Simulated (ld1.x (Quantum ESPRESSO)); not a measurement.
Ac (Z = 89): one change to a TM potential, before and after

ld1.x (Quantum ESPRESSO) 7.5 input, shortened:

```
&input
   title='Ac', zed=89., rel=1, dft='PBE', iswitch=3,
   config='[Rn] 5f0 6d1 7s1 7p0'
 /
 &inputp
   pseudotype=2, tm=.true., lloc=0,
   nlcc=.false.
 /
4
6P  2  1   6.00   0.00  2.30  2.30  0.0
6D  3  2   1.00   0.00  3.05  3.05  0.0
5F  4  3   0.00   0.00  1.65  1.65  0.0
7S  1  0   1.00   0.00  2.70  2.70  0.0
 &test
   configts(1)='5f0 6p6 6d1 7s1 7p0'
 /
```

Change: core correction a·sin(br)/r model core inside 0.98 bohr.

Cutoffs: the cutoffs (Ry, on a coarse ladder) from which the occupation-weighted sum of valence levels, in a spherical-Bessel basis at the reference potential, stays within 10 and 1 mRy of its value at 400 Ry; they do not see the model core or the augmentation charge, which bear on the density cutoff. Errors are all-electron minus pseudo energies relative to the spin-unpolarised reference configuration.

Q: What does the change do?

A: The potential gets neither clearly harder nor softer (30 Ry and 45 Ry → 30 Ry and 45 Ry); both files keep a bound ghost (s); of the 6 tests that both files solve, the error grows in 0 and shrinks in 3 by more than 15 % and 0.3 meV (median size 38.3 → 28.2 meV). Exchange and correlation are not linear in the density, so unscreening with the valence charge alone errs where core and valence overlap; a model core restores that term. A model core, the more so a compact one, raises the density cutoff, which this test does not measure.

```csv
quantity,base,changed
"cutoff, loose",30 Ry,30 Ry
"cutoff, tight",45 Ry,45 Ry
bound ghosts,s (extra level of the local part),s (extra level of the local part)
"tests counted (converged, no solver errors)",6 of 7,6 of 7
"error for 5f0 6p6 6d1 7s2 7p0, meV [ΔE -6.26 eV]",+19,+15
"error for 5f0 6p6 6d1 7s0 7p0, meV [ΔE 11.25 eV]",+32,-14
"error for 5f0 6p6 6d0 7s0 7p0, meV [ΔE 28.33 eV]",+44,-41
"error for 5f0 6p6 6d1 7s1 7p1, meV [ΔE -3.42 eV]",-150,-155
"error for 5f0 6p6 6d1 7s0 7p2, meV [ΔE -0.44 eV]",-334,-374
"error for 5f0 6p6 6d1 7s1.5 7p0, meV [ΔE -3.72 eV]",+6.5,+4.9
s: phases at 3.30 bohr within 0.05 rad from the reference energy up to (Ry; the scan ends near 5),-0.5,-0.5
p: phases at 3.30 bohr within 0.05 rad from the reference energy up to (Ry; the scan ends near 5),-0.5,-0.5
d: phases at 3.30 bohr within 0.05 rad from the reference energy up to (Ry; the scan ends near 5),1.5,1.5
f: phases at 3.30 bohr within 0.05 rad from the reference energy up to (Ry; the scan ends near 5),0.0,0.0
```

Base: The cutoffs count occupied waves only; the empty 5f level needs 70 Ry at the loose tolerance. Tests not counted: 5f1 6p6 6d0 7s2 7p0 (solver errors, printed error -458 eV). Changed file: The cutoffs count occupied waves only; the empty 5f level needs 70 Ry at the loose tolerance. Tests not counted: 5f1 6p6 6d0 7s2 7p0 (pseudo-atom not self-consistent, printed error -905 eV). A true bound ghost makes a file unfit for plane-wave use even where its test errors are small: the radial tests pick states by their node count and pass the ghost by. Where a test does run into it, the solver fails or the error is huge.

Of two timed runs behind this, the shorter took 6.4 s of wall time and the longer 7.5 s, on one thread (processor not recorded).
